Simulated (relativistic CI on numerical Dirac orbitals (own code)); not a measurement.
# Calculated levels, Mc LXXIX

These numbers are calculated, not measured: Dirac-Coulomb-Breit CI, orbitals from a KLI potential per configuration, model QED, unscaled Slater integrals (own radial code, finite nucleus).

CI space (outside the closed core [Ar] 3d10): 4s²4p⁶4d, 4s²4p⁶4f, 4s²4p⁵4d², 4s²4p⁵4d4f, 4s4p⁶4d², 4s4p⁶4d4f, 4s²4p⁶5s, 4s²4p⁶5p, 4s²4p⁵4d5s, 4s²4p⁶5d, 4s²4p⁶5f, 4s²4p⁶5g, 4s²4p⁵4d5p, 4s4p⁶4f5s, 4p⁶4d²4f, 4s²4p⁶6s, 4s²4p⁵4d5d, 4p⁶4d³, 4p⁵4d⁴, 4p⁵4d³4f, 4p⁶4d4f², 4p⁶4f³, 4p⁵4d²4f², 4p⁵4d4f³, 4p⁶4f²5s, 4s4p⁶4f², 4s4p⁵4f³, 4s4p⁶4f5p, 4s4p⁵4f²5p, 4p⁶4f²5p. Double excitations out of closed p, d and f shells are left out; levels of such configurations are missing from the list, as are those of other unlisted configurations, and high levels can miss mixing partners. These lack a partner that the ground configuration has and come out too high: 4s²4p⁵4d5s, 4s²4p⁵4d5p, 4s²4p⁵4d5d, 4s²4p⁶5d, 4s²4p⁶5f.

The lowest level is 4s²4p⁶4d ²D3/2, with 100 % of that term; Hund's rules for 4s²4p⁶4d give ²D with J = 3/2, in agreement.

```tsv
No.	Configuration	Term	J	E (eV)	%	Lifetime (s)	jj configuration (%)
1	4s²4p⁶4d	²D	3/2	0.000	100		4d3/2 (100)
2	4s²4p⁶4d	²D	5/2	186.767	100	2.76e-08	4d5/2 (100)
3	4s²4p⁵4d²	⁴D°	3/2	313.292	33	7.00e-11	4p3/2^3 4d3/2^2 (100)
4	4s²4p⁵4d²	⁴D°	1/2	318.522	75	1.05e-11	4p3/2^3 4d3/2^2 (98)
5	4s²4p⁵4d²	⁴F°	5/2	320.688	31	1.95e-11	4p3/2^3 4d3/2^2 (99)
6	4s²4p⁵4d²	²G°	7/2	321.892	35	1.95e-07	4p3/2^3 4d3/2^2 (100)
7	4s²4p⁵4d²	²P°	3/2	339.516	37	4.81e-11	4p3/2^3 4d3/2^2 (100)
8	4s²4p⁵4d²	⁴D°	5/2	494.009	46	3.94e-10	4p3/2^3 4d3/2 4d5/2 (99)
9	4s²4p⁵4d²	⁴G°	9/2	499.293	69	1.99e-08	4p3/2^3 4d3/2 4d5/2 (100)
10	4s²4p⁵4d²	⁴F°	7/2	501.742	43	2.36e-11	4p3/2^3 4d3/2 4d5/2 (99)
11	4s²4p⁵4d²	⁴D°	3/2	505.947	47	1.06e-11	4p3/2^3 4d3/2 4d5/2 (99)
12	4s²4p⁵4d²	⁴P°	5/2	506.420	36	2.04e-11	4p3/2^3 4d3/2 4d5/2 (100)
13	4s²4p⁵4d²	²H°	11/2	507.747	77	1.19e-05	4p3/2^3 4d3/2 4d5/2 (100)
14	4s²4p⁵4d²	²G°	7/2	508.970	45	4.48e-10	4p3/2^3 4d3/2 4d5/2 (100)
15	4s²4p⁵4d²	²S°	1/2	513.440	37	2.20e-09	4p3/2^3 4d3/2 4d5/2 (100)
16	4s²4p⁵4d²	²G°	7/2	518.337	35	5.58e-11	4p3/2^3 4d3/2 4d5/2 (99)
17	4s²4p⁵4d²	⁴D°	5/2	518.769	47	2.38e-11	4p3/2^3 4d3/2 4d5/2 (98)
18	4s²4p⁵4d²	⁴S°	3/2	521.932	39	3.74e-11	4p3/2^3 4d3/2 4d5/2 (100)
19	4s²4p⁵4d²	²G°	9/2	522.777	66	5.45e-07	4p3/2^3 4d3/2 4d5/2 (100)
20	4s²4p⁵4d²	²F°	5/2	527.241	45	1.02e-12	4p3/2^3 4d3/2 4d5/2 (58)
21	4s²4p⁵4d²	²D°	3/2	547.689	48	1.54e-13	4p3/2^3 4d3/2 4d5/2 (99)
22	4s²4p⁵4d²	²P°	1/2	556.100	74	1.37e-13	4p3/2^3 4d3/2 4d5/2 (98)
23	4s²4p⁶4f	²F°	5/2	585.523	57	1.01e-13	4f5/2 (57)
24	4s²4p⁶4f	²F°	7/2	616.936	94	1.64e-12	4f7/2 (94)
25	4s²4p⁵4d²	⁴G°	11/2	685.040	77	1.48e-08	4p3/2^3 4d5/2^2 (100)
26	4s²4p⁵4d²	²D°	5/2	691.031	53	3.28e-10	4p3/2^3 4d5/2^2 (100)
27	4s²4p⁵4d²	⁴F°	9/2	694.165	53	1.37e-08	4p3/2^3 4d5/2^2 (100)
28	4s²4p⁵4d²	²F°	7/2	698.655	49	1.83e-12	4p3/2^3 4d5/2^2 (98)
29	4s²4p⁵4d²	²P°	1/2	702.155	60	9.44e-11	4p3/2^3 4d5/2^2 (100)
30	4s²4p⁵4d²	²P°	3/2	720.453	54	7.68e-10	4p3/2^3 4d5/2^2 (100)
```

Energies count from the lowest computed level; ° marks odd parity; lifetimes are radiative, by E1, M1, E2, M2, E3 decay to levels of this space only. Filled j subshells are mostly left out of the jj labels.

The mean weight of the leading LS term, summed over parents, in these 30 levels is 55 %, and that of the leading jj configuration (from the same eigenvectors) 96 %, so jj coupling describes them better and the LS labels are nominal.

At this charge energies of transitions that change n are usually good to better than 1 %, and those within a shell (Δn = 0) to a few per cent.

LS names give the leading component of a level, which can be under half, so a name can repeat, a term be missing and a line seem to break the LS rules.

Time and hardware: the run behind this took 9.2 s (wall time) on one thread of Intel Xeon 6975P-C (Granite Rapids). The host was shared with other jobs, which can slow a run.
